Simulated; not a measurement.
Total energies of GaCl2(tBu) (C4H9Cl2Ga) from the program at PBE0-D4/def2-TZVP, gas phase (1 Eh = 27.2114 eV = 2625.5 kJ/mol). The reference geometry is relaxed at PBE0-D4/def2-SVP.

Cartesian coordinates in Å:
```
Ga -0.587 0.548 -1.723
Cl -1.490 2.455 -2.148
Cl -0.414 -0.750 -3.432
C 0.026 -0.006 0.077
C -0.856 -1.176 0.518
C -0.107 1.167 1.043
C 1.482 -0.457 -0.039
H -0.525 -1.540 1.508
H -1.915 -0.887 0.618
H -0.799 -2.027 -0.180
H -1.145 1.524 1.124
H 0.514 2.025 0.743
H 0.219 0.860 2.054
H 2.150 0.364 -0.345
H 1.606 -1.281 -0.760
H 1.840 -0.820 0.942
```

```json
{"state": "charge 0 singlet", "geometry": "reference", "energy (Eh)": "-3002.57060"}
{"state": "charge 1 doublet", "geometry": "reference", "energy (Eh)": "-3002.21865"}
{"state": "free Ga atom (doublet)", "geometry": "–", "energy (Eh)": "-1924.55212"}
{"state": "free Cl atom (doublet)", "geometry": "–", "energy (Eh)": "-459.99739"}
{"state": "free C atom (triplet)", "geometry": "–", "energy (Eh)": "-37.80537"}
{"state": "free H atom (doublet)", "geometry": "–", "energy (Eh)": "-0.50104"}
```

(1) Work out the vertical ionisation energy to the doublet.

(2) What is the binding energy per atom against free atoms?

(1) E(charge 1 doublet) − E(charge 0 singlet) = -3002.21865 − (-3002.57060) = 0.35195 Eh = 9.58 eV. For comparison, −ε of the highest occupied level is 7.84 eV at this level, 1.74 eV less.

(2) Atoms: 1 × (-1924.55212) + 2 × (-459.99739) + 4 × (-37.80537) + 9 × (-0.50104) = -3000.27774 Eh. Binding: -3000.27774 − (-3002.57060) = 2.29286 Eh = 62.39 eV, or 3.90 eV for each of 16 atoms (no zero-point energy, no counterpoise term).

Timing: of two timed runs behind this (PBE0-D4/def2-TZVP single point; inputs of 16 atoms), the shorter took 24 s of wall time and the longer 63 s, on 4 threads of Intel Xeon at 2.5 GHz. Launch command: `dft run in.yaml --threads 4 --pin off --events-out ev --progress --plain --max-ram 4787MiB`. The hosts were shared with other jobs. The program was a development build.
